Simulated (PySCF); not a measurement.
**Finite-field polarisability of Ge- (germanium, charge -1)**

[Ar] 3d10 4s2 4p3, high-spin 4S determinant. Calculation: PySCF 2.14, in aug-cc-pwCVDZ-PP with ECP10MDF (6s5p4d1f, 48 functions); scalar relativity through the core potential. Frozen: 3s2 3p6 3d10. Energy changes in a uniform field (μhartree):

| axis | F (au) | HF | MP2 | CCSD | CCSD(T) |
| --- | --- | --- | --- | --- | --- |
| x | 0.0014 | -100.688 | -99.175 | -101.327 | -102.080 |
| x | 0.0028 | -403.374 | -397.146 | -405.800 | -408.789 |

(1) Derive α along x at CCSD(T) from the two fields.

(2) And the mean polarisability at each level?

The polarisability of an anion needs two sets of diffuse s and p functions; this basis lacks them, so these values show the method and not the converged property.

A double-zeta set is small for polarisabilities.

## Answers

(1) With ΔE = −αF²/2 − γF⁴/24, α = −(16 ΔE(F) − ΔE(2F))/(6F²) = 104.1 bohr³.

(2) HF 102.7, MP2 101.2, CCSD 103.4, CCSD(T) 104.1 bohr³.
